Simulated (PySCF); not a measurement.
## Does the structure fit the spectrum?

A compound C₅H₃F₂N gives the data below (simulated from a calculation) and was assigned the structure `Fc1cncc(F)c1`.

¹³C{¹H} NMR (computed): δ 168.9 (C), 166.5 (C), 143.0 (CH), 133.5 (CH), 115.2 (CH).

¹H NMR (300 MHz, computed): δ 8.31 (m, 1H), 7.57 (m, 1H), 6.95 (m, 1H).

PySCF calculation with PBE0-D3(BJ)/def2-TZVP structure and σ from GIAO-B97-2/pcSseg-2; isolated molecule, non-relativistic Hamiltonian, a single conformation.

Shifts are taken against calculated references (same method and geometry level): ¹H (31.64 ppm), ¹³C (185.38 ppm) against TMS.

Problem. Compare with the shifts computed for the proposed structure, pairing carbons in order of shift.

Solution. Mapped SMILES: `[F:1][c:2]1[cH:3][n:4][cH:5][c:6]([F:7])[cH:8]1`. Each H is labelled by its parent atom.

```csv
atom,computed for proposal,given list,difference
C2,169.0,168.9,+0.1
C6,169.0,166.5,+2.5
C3,140.8,143.0,-2.2
C5,140.8,133.5,+7.3
C8,115.5,115.2,+0.3
```

The rms difference is 3.6 ppm and the largest +7.3 ppm at C5 (aromatic CH next to a ring nitrogen). The proposal also would give 3 carbon signals, not 5. The proposal doesn't fit.

Problem. Which isomer fits?

Solution. 2,5-Difluoropyridine.

- Carbon types of the structure: 2 × C, 3 × CH, which accounts for all hydrogens.
- δC 168.9, 166.5: aromatic carbon bearing fluorine; the electronegative substituent deshields the carbon that carries it.
- δC 143.0: aromatic CH next to a ring nitrogen; the adjacent pyridine-type nitrogen withdraws density from it.
- δC 133.5, 115.2: aromatic CH.
- δH 7.57, 6.95: hydrogen on an aromatic CH; the ring current deshields protons in the ring plane.

Other isomers checked: Fc1cccnc1F (rms 8.4 ppm).

The data come from this structure; uniqueness wasn't tested.

Splittings by ¹⁹F in the carbon and heteronuclear signals aren't shown, as no couplings were computed. Shifts are as computed. Against solution values, carbons near 30 ppm lie about +3 ppm off and those near 130 ppm about +7 ppm. Of 1211 compounds with measured shifts, 218 miss one by over three times the rms of a fit or turn the order of signals round; such compounds aren't used in these exercises. No couplings were computed; multiplicities are counted from neighbouring protons, with m where these are inequivalent, close in shift, in a saturated or five-membered ring or joined by F or P, and br s for small geminal =CH2 splittings.

Time and hardware: 3 timed runs behind this (B97-2/pcSseg-2 NMR shielding; inputs of 11 atoms) took 47 to 79 s of wall time each, on one thread of Arm Neoverse N1 or Arm Neoverse V1. The hosts were shared with other jobs, which can slow a run.
